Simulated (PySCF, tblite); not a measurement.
A set of runs on `[H]/N=[C]\[Ge@@H]([NH2])[AsH2]` [radical]; the geometry of each is named by its level. Settings lines and outputs come from a driver script.

CH₆AsGeN₂ (doublet state).
Numbering: `[H]/[N:1]=[C:2]\[Ge@@H:3]([NH2:4])[AsH2:5]` (hydrogens: H6 on N1; H7 on Ge3; H8, H9 on N4; H10, H11 on As5)

Step 1: GFN2-xTB geometry optimisation, gas phase (tblite 0.8.0) (from a force-field or distance-geometry start)
```json
{"job": {"kind": "relax", "xc": "GFN2-xTB", "basis": "xTB"}, "charge": 0, "multiplicity": 2}
```
```
step      E/eV     max force
  0    -413.34527    3.845
  1    -413.49875    4.677
  2    -413.73182    1.840
...
210    -414.64200    0.023
211    -414.64202    0.022
212    -414.64204    0.021
213    -414.64205    0.014
214    -414.64206    0.007
```

Energy lowered by 29.9 kcal/mol over 214 steps; largest atomic force 0.007 eV/Å at the end. «max force» is the largest atomic force in eV/Å.

Step 2: GFN2-xTB harmonic vibrations, gas phase (tblite 0.8.0) (on the GFN2-xTB geometry)
```json
{"job": {"kind": "ir", "xc": "GFN2-xTB", "basis": "xTB"}, "charge": 0, "multiplicity": 2}
```
```
(table of modes left out)
```

27 modes from 42 to 3454 cm⁻¹ (unscaled, harmonic); zero-point energy 39.0 kcal/mol; all wavenumbers are real at this level.

Step 3: UKS B3LYP, def2-TZVP with a decontracted core on As Ge, pcH-1 on C H N, non-relativistic, mean-field spin-orbit, GIAO (PySCF 2.14.0) (on the GFN2-xTB geometry)
```json
{"job": {"kind": "epr", "basis": "pcH-1"}, "charge": 0, "multiplicity": 2}
```
```
...
E = -4464.17569476 Eh   <S^2> = 0.7552 (exact 0.7500)
g shifts (ppm)      1          2          3
  rmc          -196       -196       -196
  gc             18         29        -44
  oz_so       -5366       -603       8594
  total       -5544       -771       8354
hyperfine (MHz)  atom isotope    a_iso     a_fc   dipolar eigenvalues
    0   14N      83.73      83.73    -10.19     -8.35     18.54
    1   13C     334.48     334.64    -36.58    -31.47     68.05
    2  73Ge    -128.83    -129.72    -17.71      7.12     10.59
    3   14N      -0.20      -0.25     -1.33     -1.12      2.45
    4  75As     -31.12     -25.05    -52.61    -48.76    101.38
    5    1H     171.31     171.29    -10.78     -4.13     14.91
    6    1H       4.42       4.42     -3.12     -1.35      4.46
    7    1H      -2.84      -2.87     -2.93      0.47      2.46
    8    1H      -0.31      -0.34     -1.97     -0.89      2.86
    9    1H      -1.57      -1.64     -3.03      0.67      2.36
   10    1H       0.39       0.32     -3.09      0.74      2.34
```

⟨S²⟩ 0.755; g_iso 2.0030. rmc, gc and oz_so are the mass-correction, gauge-correction and orbital-Zeeman/spin–orbit parts of the g shift along its three principal axes; a_iso is the isotropic hyperfine coupling and a_fc its Fermi-contact part. The log counts atoms from 0, this text from 1.

Problem. CPU time on one thread of an Arm Neoverse N1 (shared host)?

Solution. Step 3: 7.0 min.

Geometry of the electronic-property runs (GFN2-xTB):
```
atom  x, y, z in Å
N1    -0.7951    2.4904   -0.2939
C2    -1.1246    1.4302    0.1688
Ge3   -0.2201   -0.3638    0.5502
N4    -1.1001   -1.6822   -0.3685
As5    2.1737   -0.8786    0.2743
H6     0.0681    2.8857   -0.6503
H7    -0.7293   -0.6621    1.9710
H8    -2.1014   -1.7217   -0.2463
H9    -0.9035   -1.7676   -1.3560
H10    2.5476    0.4071    0.9648
H11    2.1900   -0.1348   -1.0401
```

 (This holds for the electronic-property runs.)

One conformer stands for the species.
